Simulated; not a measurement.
C₃H₄CuN⁺, that is Cu(C2H4)(CN) with one electron fewer. Total charge 1; doublet. Geometry r2SCAN-D4/def2-SVP, that of the neutral singlet; atoms count from 1.

```xyz
9

Cu   -0.704   -0.210   -0.268
C     0.839    0.978    0.360
C     1.216   -0.340    0.423
H     1.082    1.599   -0.511
H     0.446    1.501    1.240
H     1.136   -0.912    1.355
H     1.772   -0.814   -0.395
C    -2.369   -0.734   -0.902
N    -3.417   -1.068   -1.302
```

**Question.** Estimate the Mulliken populations from the PBE0/def2-TZVP orbitals of the program.

**Answer.** 
```tsv
atom	charge (e)	spin (α − β)	d electrons
Cu1	0.37	0.74	9.46
C2	-0.14	-0.01	–
C3	-0.15	-0.01	–
H4	0.23	0.00	–
H5	0.23	0.00	–
H6	0.23	0.00	–
H7	0.23	0.00	–
C8	-0.09	0.11	–
N9	0.08	0.17	–
```
Mulliken values and Mayer orders depend strongly on the basis.

**Question.** Where does the spin sit?

**Answer.** Summed by element: Cu 0.74, C 0.08, H 0.00, N 0.17, of 1 unpaired in all. Largest on single atoms: Cu1 0.74, N9 0.17, C8 0.11.

**Question.** And the Mayer bond orders between bonded heavy atoms (over 0.3)?

**Answer.** Cu1–C2 0.47 (2.05 Å); Cu1–C3 0.48 (2.04 Å); Cu1–C8 0.78 (1.86 Å); C2–C3 1.44 (1.37 Å); C8–N9 2.88 (1.17 Å).
